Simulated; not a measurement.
Es2+, configuration [Rn] 5f11. Method: Dirac Kohn-Sham, PBE, spin-unpolarised, spherical densities, point nucleus; open shells are shared between the two j in proportion to 2j + 1; computed with a radial shooting solver on a logarithmic mesh with Libxc functionals. Some entries of the table are withheld. Estimate them.

orbital     occ.  eigenvalue (eV)  <r> (bohr)  r(max) (bohr)
1s1/2          2              (1)     0.01216       0.007033
2s1/2          2        -26717.18     0.05020        0.04315
2p1/2          2        -25806.34     0.04023        0.03012
2p3/2          4        -20248.60     0.05148        0.04002
3s1/2          2        -6907.112      0.1313         0.1224
3p1/2          2        -6496.100      0.1228         0.1128
3p3/2          4        -5190.717      0.1430         0.1323
3d3/2          4        -4565.473      0.1227         0.1011
3d5/2          6        -4313.208      0.1285         0.1062
4s1/2          2        -1842.149      0.2835         0.2716
4p1/2          2        -1653.610         (2)         0.2670
4p3/2          4        -1300.875         (3)         0.3039
4d3/2          4              (4)      0.3133         0.2906
4d5/2          6              (5)      0.3243         0.3008
4f5/2          6        -561.6665      0.3076         0.2516
4f7/2          8        -544.3251      0.3129         0.2560
5s1/2          2        -431.7326      0.5780         0.5538
5p1/2          2        -354.7898      0.5964            (6)
5p3/2          4        -264.3463      0.6776            (7)
5d3/2          4              (8)      0.7429         0.6785
5d5/2          6              (9)      0.7709         0.7017
6s1/2          2         -72.3653       1.279          1.165
6p1/2          2         -49.7556       1.427          1.265
6p3/2          4         -35.8985       1.699          1.483
5f5/2    4.71429         -19.8305       1.126         0.8399
5f7/2    6.28571         -18.0373       1.169         0.8580

Answer. 
(1) 1s1/2 eigenvalue (eV): -138986.5
(2) 4p1/2 <r> (bohr): 0.2808
(3) 4p3/2 <r> (bohr): 0.3193
(4) 4d3/2 eigenvalue (eV): -1009.040
(5) 4d5/2 eigenvalue (eV): -946.1925
(6) 5p1/2 r(max) (bohr): 0.5659
(7) 5p3/2 r(max) (bohr): 0.6397
(8) 5d3/2 eigenvalue (eV): -153.2345
(9) 5d5/2 eigenvalue (eV): -139.8559

Run time: the calculation behind this took 0.24 s of wall time on one thread (processor not recorded).
